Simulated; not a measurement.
The rutherfordium ion Rf3+, 101 electrons, occupied as [Rn] 5f13 7s2 (not the ground configuration). All-electron calculation, scalar-relativistic Kohn-Sham, LDA (Slater exchange, Perdew-Wang correlation), spin-polarised, spherical densities, finite nucleus; open shells are filled with parallel spins first (spin-orbit coupling, left out, can overturn this in heavy ions); Fermi nuclear charge, rms radius 5.95 fm (estimated from 0.836 A^(1/3) + 0.57 fm). Program: a radial shooting solver on a logarithmic mesh with Libxc functionals. Some entries of the table are withheld. Estimate them.

orbital  occ.  eigenvalue (eV)  <r> (bohr)  <r^2> (bohr^2)
1s down     1        -157570.3     0.01125       0.0001814
1s up       1        -157570.3     0.01125       0.0001814
2s up       1        -30996.06     0.04715        0.002663
2s down     1        -30996.05     0.04715        0.002663
2p up       3        -24445.36     0.04577        0.002578
2p down     3        -24445.35     0.04577        0.002578
3s up       1        -8150.811      0.1222         0.01715
3s down     1        -8150.630      0.1222         0.01715
3p up       3        -6380.655      0.1295         0.01950
3p down     3        -6380.462      0.1295         0.01950
3d up       5        -5128.122      0.1187         0.01646
3d down     5        -5127.962      0.1187         0.01646
4s up       1        -2248.122      0.2616         0.07727
4s down     1        -2247.989      0.2616         0.07727
4p up       3        -1673.018      0.2878         0.09398
4p down     3        -1672.894      0.2878         0.09398
4d up       5        -1195.979      0.2971          0.1014
4d down     5        -1195.842      0.2970          0.1014
4f up       7        -725.9032      0.2851         0.09409
4f down     7        -725.7148      0.2851         0.09407
5s up       1        -562.1993      0.5248          0.3079
5s down     1        -561.6815      0.5246          0.3078
5p up       3        -374.5657      0.5990          0.4028
5p down     3        -373.9440      0.5989          0.4026
5d up       5        -207.3610      0.6862          0.5343
5d down     5        -206.6877      0.6862          0.5342
6s up       1        -113.0491       1.124             (1)
6s down     1        -112.5378       1.126             (2)
6p up       3         -67.2528       1.402             (3)
6p down     3         -66.9058       1.405             (4)
5f up       7         -54.3500      0.9104          0.9839
5f down     6         -53.7205      0.9122          0.9887
7s up       1         -30.4814       2.597           7.479
7s down     1         -30.4121       2.602           7.505

Answer. 
(1) 6s up <r^2> (bohr^2): 1.410
(2) 6s down <r^2> (bohr^2): 1.413
(3) 6p up <r^2> (bohr^2): 2.201
(4) 6p down <r^2> (bohr^2): 2.210

Run time: the run behind this took 0.45 s of wall time on one thread (processor not recorded).
